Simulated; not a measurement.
Reactions of `C=N[SiH2]Cl`.

Computed with an electronic-structure code on PBE0-D4/def2-TZVP structures; ΔE is electronic, products minus reactants. CCSD(T)/CBS adds triple-zeta CCSD(T) − MP2 to the extrapolated MP2 energy (def2 sets, frozen cores). This one scheme is used for every species, atoms too. Functionals use def2-TZVPP. Open shells (•) are unrestricted, without spin–orbit coupling. Spin–orbit coupling would lower the free atoms: a little for C, Cl, Si. Bonds to Br are less sure, by a few kJ/mol each and by 10 to 20 or more in all where they break to atoms, as the def2 sets lack core-valence functions. Scalar relativity is left out up to krypton. One conformer a species, not always the lowest.

```
                                                         reaction  CCSD(T)/CBS(def2) (kJ/mol)
          `C=N[SiH2]Cl` + `NC[SiH3]` → `[SiH3]CN[SiH2]Cl` + `C=N`                           ?
             `C=N[SiH2]Cl` + `N[SiH3]` → `C=N[SiH2]N[SiH3]` + HCl                          39
                         `C=N[SiH2]Cl` + H–F → `C=N[SiH2]F` + HCl                         -35
                        `C=N[SiH2]Cl` + HBr → `C=N[SiH2]Br` + HCl                           ?
`C=N[SiH2]Cl` + `C=C[SiH](O)O` → `O[SiH](O)/C=C\[SiH2]Cl` + `C=N`                          48
          `C=N[SiH2]Cl` + `N[SiH2]N` → `N[SiH2]N[SiH2]Cl` + `C=N`                         -24
                         `C=N[SiH2]Cl` + H₂S → `C=N[SiH2]S` + HCl                          48
                        `C=N[SiH2]Cl` + H–F → `F[SiH2]Cl` + `C=N`                           ?
                       `C=N[SiH2]Cl` → C• + Cl• + 4 H• + N• + Si•                        2832
                  `C=N[SiH2]Cl` + `CBC` → `CB(C)[SiH2]Cl` + `C=N`                          64
```

(1) Fill in the missing values. (Best estimate.)

Largest T1 diagnostic: 0.013, for `C=N[SiH2]F`.

Results:

(1) The calculation gave: `C=N[SiH2]Cl` + `NC[SiH3]` → `[SiH3]CN[SiH2]Cl` + `C=N`: -16.9 kJ/mol; `C=N[SiH2]Cl` + HBr → `C=N[SiH2]Br` + HCl: +12.1 kJ/mol; `C=N[SiH2]Cl` + H–F → `F[SiH2]Cl` + `C=N`: -86.3 kJ/mol.

Wall times of runs on species here (2 to 14 atoms): PBE0-D4/def2-TZVPP single point (20 runs), 0.15 to 5.5 s each on 2 to 4 threads, plus one NVIDIA H100 GPU for one of the runs; PBE0-D4/def2-TZVP vibrational analysis (16 runs), 1.2 s to 3.5 min each on 2 to 4 threads. They ran on various AMD EPYC, Arm Neoverse and Intel Xeon processors (where recorded). Some hosts and some GPUs were shared with other jobs. The program was a development build.
